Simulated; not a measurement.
Neutral radon inside a hard spherical wall (all orbitals vanish at R), configuration held at [Rn] and not refilled when levels cross. All-electron calculation, scalar-relativistic Kohn-Sham, PBE, spin-polarised, spherical densities, point nucleus. Program: a radial shooting solver on a logarithmic mesh with Libxc functionals. Eigenvalues in eV for spin up, with the zero of energy where the potential of the charges vanishes at infinity; a dash marks a level that is unbound or too diffuse for the functional's potential to be trusted. A positive occupied level is held by the wall or, in an anion where self-interaction has pushed it up, behind a barrier. The pressure on the wall is -dE/dV.

R (bohr)	E (hartree)	kinetic (hartree)	e(5p)	e(5d)	e(6s)	e(6p)	e(7s, empty)	e(6d, empty)	pressure (GPa)
free	-23556.5974	27036.533	-127.78	-46.266	-21.879	-7.715	-	-	0
12	-23556.5974	27036.533	-127.78	-46.266	-21.878	-7.715	-0.593	1.449	< 0.0001
10	-23556.5974	27036.534	-127.77	-46.260	-21.873	-7.710	-0.338	1.849	0.00239
8	-23556.5961	27036.547	-127.70	-46.187	-21.810	-7.651	0.520	2.692	0.0742
6	-23556.5709	27036.740	-126.95	-45.446	-21.186	-7.037	4.023	5.100	2.55
4	-23556.0339	27039.646	-120.61	-39.347	-16.178	-1.120	25.040	16.956	132
3.5	-23555.3128	27043.007	-115.70	-34.727	-11.995	4.359	42.220	26.312	415
2.5	-23548.5035	27070.952	-91.693	-12.367	15.216	40.676	140.63	80.941	6200

Run times: 8 timed runs behind this needed 0.39 to 0.6 s of wall time each (median 0.42 s), on one thread (processor not recorded).
